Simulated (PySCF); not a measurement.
F₃OTa, singlet, geometry from GFN2-xTB (such geometries of metal compounds can be far from the true shape) (core potentials on Ta), with bond 4-1 at 2.0 times its length. The run is spin-restricted, which keeps the electrons of the stretched bond paired. A broken-symmetry (open-shell) solution may lie lower and was not tried, so the values below belong to the restricted state.

PySCF was given this input:
```python
from pyscf import gto, scf, dft

mol = gto.Mole()
mol.atom = '''
    Ta    0.016939    0.009075   -0.019553
    O     1.067821    0.572063   -1.232560
    F     0.970074   -0.956009    1.218615
    F    -2.555867   -2.137663   -1.524155
    F    -0.787181    1.438195    0.807440
'''
mol.basis = 'def2-svp'
mol.ecp = {'Ta': 'def2-svp'}
mol.charge = 0
mol.spin = 0
mol.verbose = 4
mol.build()

mf = dft.RKS(mol)
mf.xc = 'b3lyp'
mf.kernel()
```

### Question
What is the computed dipole moment (B3LYP/def2-SVP (PySCF))?

### Answer
5.33 D

### Question
Estimate the total energy that B3LYP/def2-SVP returns for this input.

### Answer
-431.5440 Eh

### Question
Predict the HOMO energy from B3LYP/def2-SVP.

### Answer
-7.23 eV

### Question
Estimate the Mulliken (on the basis functions themselves) charges in atom order that B3LYP/def2-SVP returns for this input.

### Answer
Ta1 1.20, O2 -0.25, F3 -0.27, F4 -0.41, F5 -0.27
